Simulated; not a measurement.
The numbers below are computed, except where a source is named.
Numerical settings for the seaborgium ion Sg+, [Rn] 5f14 6d3 7s2. Level of theory: Dirac Kohn-Sham, PBE, spin-unpolarised, spherical densities, finite nucleus; open shells fill j = l - 1/2 first; Fermi nuclear charge, rms radius 5.97 fm (estimated from 0.836 A^(1/3) + 0.57 fm) (a radial shooting solver on a logarithmic mesh with Libxc functionals). The defaults (mesh step 0.008 in ln r, mesh end at 40 bohr or more with all orbitals vanishing there, Anderson mixing 0.5 over 9 steps, residual threshold near 1e-9 with the energy settled to 1e-9 hartree or 1e-11 of itself, here a cap of 97 iterations) give E = -40745.401 hartree and 6d3/2 at -12.394 eV in 15 iterations. Run on one thread of a shared host, so times are rough (Intel(R) Xeon(R) 6975P-C): 0.2 s of CPU time, 0.2 s wall, 15 iterations on 2398 mesh points. Changes against that run (0 stands for a change within the tolerance of the run):

| setting | iterations | converged | E (mhartree) | e(6d3/2) (meV) | CPU (s) |
|---|---|---|---|---|---|
| mesh step in ln r 0.05 | 15 | yes | +0.834 | -0.00855 | 0.04 |
| mesh step in ln r 0.012 | 15 | yes | 0 | 0 | 0.13 |
| mesh step in ln r 0.08 | 2 | no | diverged | - | 0.02 |
| mesh end (bohr) 5 | 15 | yes | +91.4 | +1.58e+03 | 0.16 |
| mesh end (bohr) 8 | 15 | yes | +0.707 | +33.2 | 0.18 |
| residual threshold 0.01 | 9 | yes | 0 | +3.66 | 0.16 |
| residual threshold 1e-05 | 11 | yes | 0 | -0.404 | 0.2 |
| mixing 0.2 | 18 | yes | 0 | 0 | 0.24 |
| linear mixing, mixing 1 | 97 | no | +3.05e+05 | -7.44e+05 | 4.4 |
| linear mixing, mixing 0.05 | 97 | no | +0.0649 | -22.3 | 0.88 |
| mixing history 3 | 18 | yes | 0 | 0 | 0.18 |
| iteration cap 8 | 8 | no | 0 | +3.66 | 0.1 |

Settings that end as converged yet miss the energy by more than 1 mhartree: mesh end (bohr) 5 (+0.0914 hartree). A mesh that ends early acts as a hard wall.
